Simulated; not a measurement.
An input meant for the cluster BeC4 (charge 0, singlet).

```yaml
crystal:
  periodic: [false, false, false]
  atoms:
    - {symbol: Be, position_ang: [0.158321, -0.910989, -0.012615]}
    - {symbol: C, position_ang: [-1.543916, -0.477115, -0.009678]}
    - {symbol: C, position_ang: [0.581235, 0.779098, 0.012133]}
    - {symbol: C, position_ang: [1.614412, 0.071594, 0.004066]}
    - {symbol: C, position_ang: [-0.810042, 0.537412, 0.006093]}
basis:
  gaussian: {orbitals: x2c-TZVPPall}
total_charge: 1
magnetization: {spin_polarized: true, initial_magnetization: 2}
hamiltonian: {xc: {name: B3LYP5}}
scf: {omitted_lower_state_checks: [starts]}
output: {forces: true}
```

```sh
$ dft run in.yaml --threads 4 --pin off --events-out ev --progress --plain --max-ram 3916MiB
```

Output, abridged:

```
Error: a molecule whose nuclei and cores have a total charge of 28 cannot have a net charge of 1 together with 2 unpaired electrons
```

Q: What is wrong with this run?

A: The number of unpaired electrons doesn't fit the electron count. The input was rejected before any iteration.

The run behind this (5 atoms in its input) lasted 0.05 s of wall time on 4 threads of Arm Neoverse V1. The host was shared with other jobs. The program was a development build.
